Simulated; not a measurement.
Bh IV, configuration [Rn] 5f13 6d4 7s1 (not the ground configuration). Method: scalar-relativistic Kohn-Sham, BLYP, spin-polarised, spherical densities, finite nucleus; open shells are filled with parallel spins first (spin-orbit coupling, left out, can overturn this in heavy ions); Fermi nuclear charge, rms radius 5.97 fm (estimated from 0.836 A^(1/3) + 0.57 fm); computed with a radial shooting solver on a logarithmic mesh with Libxc functionals.

Unscreened Slater integrals over Kohn-Sham orbitals (hartree). They are taken over the spin-up orbitals.

| integral | value |
|---|---|
| F0(7s,7s) | 0.37715 |
| F0(7s,6d) | 0.41821 |
| G2(7s,6d) | 0.14926 |
| F0(7s,5f) | 0.47609 |
| G3(7s,5f) | 0.024987 |
| F0(7s,6p) | 0.45029 |
| G1(7s,6p) | 0.055919 |
| F0(6d,6d) | 0.49616 |
| F2(6d,6d) | 0.26803 |
| F4(6d,6d) | 0.18061 |
| F0(6d,5f) | 0.61424 |
| F2(6d,5f) | 0.18829 |
| F4(6d,5f) | 0.095139 |
| G1(6d,5f) | 0.071699 |
| G3(6d,5f) | 0.062191 |
| G5(6d,5f) | 0.049499 |
| F0(6d,6p) | 0.56567 |
| F2(6d,6p) | 0.27975 |
| G1(6d,6p) | 0.31311 |
| G3(6d,6p) | 0.19782 |
| F0(5f,5f) | 1.1080 |
| F2(5f,5f) | 0.56165 |
| F4(5f,5f) | 0.37259 |
| F6(5f,5f) | 0.27605 |
| F0(5f,6p) | 0.80687 |
| F2(5f,6p) | 0.33267 |
| G2(5f,6p) | 0.17393 |
| G4(5f,6p) | 0.13585 |
| F0(6p,6p) | 0.69249 |
| F2(6p,6p) | 0.38038 |

Derived for the open shells (J is the average intra-shell exchange parameter used in DFT+U). 5f: F4/F2 = 0.663, F6/F2 = 0.492, J = (286 F2 + 195 F4 + 250 F6)/6435 = 0.04698 hartree. 6d: Racah B = F2/49 - 5 F4/441 = 0.003422 hartree, C = 35 F4/441 = 0.01433 hartree, C/B = 4.19, F4/F2 = 0.674, J = (F2 + F4)/14 = 0.03205 hartree.

Time and hardware: the run behind this took 0.47 s (wall time) on one thread (processor not recorded).
